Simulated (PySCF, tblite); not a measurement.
Isomers of C4H12OP2, one GFN2-xTB conformer each. Single-point energies are computed at PBE0/pcSseg-1 (PySCF, gas phase, no added dispersion term), electronic only.

Question: Rank them by PBE0/pcSseg-1 energy, lowest first (kcal/mol).
A. `[CH3:1][CH2:2][P@@H:3](=[O:4])[CH2:5][CH2:6][PH2:7]` with C1–C2–P3–O4 177°, C2–P3–C5–C6 -170°, P3–C5–C6–P7 -54°, C5–C6–P7–H -78° and -171°
B. `[CH3:1][O:2][CH2:3][P:4]([CH3:5])[CH2:6][PH2:7]` with C1–O2–C3–P4 -75°, O2–C3–P4–C5 -166°, C3–P4–C6–P7 53°, P4–C6–P7–H 55° and 146°
C. `[CH3:1][C:2]([CH3:3])([CH3:4])[P@H:5](=[O:6])[PH2:7]` with C2–P5–P7–H 94° and -174°
D. `[CH3:1][P:2]([CH3:3])[CH2:4][P@H:5]([CH3:6])=[O:7]` with C1–P2–C4–P5 32°, P2–C4–P5–C6 -179°

Answer: D (0.0), C (7.8), A (15.1), B (41.9).

As drawn, the lowest has a P=O bond, which the highest lacks. GFN2-xTB itself gives, in the same order: 10.1, 0.0, 11.6, 56.4. GFN2-xTB puts CC(C)(C)[P@H](=O)P lowest instead; measured from each level's own lowest isomer, the values differ by up to 14.5 kcal/mol (COCP(C)CP: 56.4 against 41.9).

Which frontier levels, dipoles and rotational constants go with these structures?

| SMILES | HOMO (eV, PBE0/pcSseg-1) | LUMO (eV) | dipole (D) | A, B, C (MHz) |
| --- | --- | --- | --- | --- |
| CP(C)C[P@H](C)=O | -6.50 | 0.84 | 2.88 | 3049, 1065, 1024 |
| CC(C)(C)[P@H](=O)P | -7.21 | 0.05 | 2.99 | 2398, 1385, 1129 |
| CC[P@@H](=O)CCP | -7.19 | 0.43 | 4.31 | 3081, 984.3, 894.4 |
| COCP(C)CP | -6.40 | 0.73 | 1.98 | 2016, 1516, 989.5 |

What happens when harmonic zero-point energies from GFN2-xTB frequencies are added?

| SMILES | ZPE (kcal/mol) | electronic (kcal/mol) | with ZPE (kcal/mol) |
| --- | --- | --- | --- |
| CP(C)C[P@H](C)=O | 95.2 | 0.0 | 0.0 |
| CC(C)(C)[P@H](=O)P | 94.7 | 7.8 | 7.4 |
| CC[P@@H](=O)CCP | 94.6 | 15.1 | 14.5 |
| COCP(C)CP | 94.4 | 41.9 | 41.1 |

The zero-point energies span 0.8 kcal/mol. The order is unchanged.

Wall time of the runs with 19 atoms in the input, where recorded: PBE0/pcSseg-1 NMR shielding in PySCF (4 runs), 35 s to 2.1 min each. They ran on one thread of Arm Neoverse N1 or Intel Xeon Platinum 8488C (where recorded). Each time covers all that its run computed. Some hosts were shared with other jobs, which can slow a run.
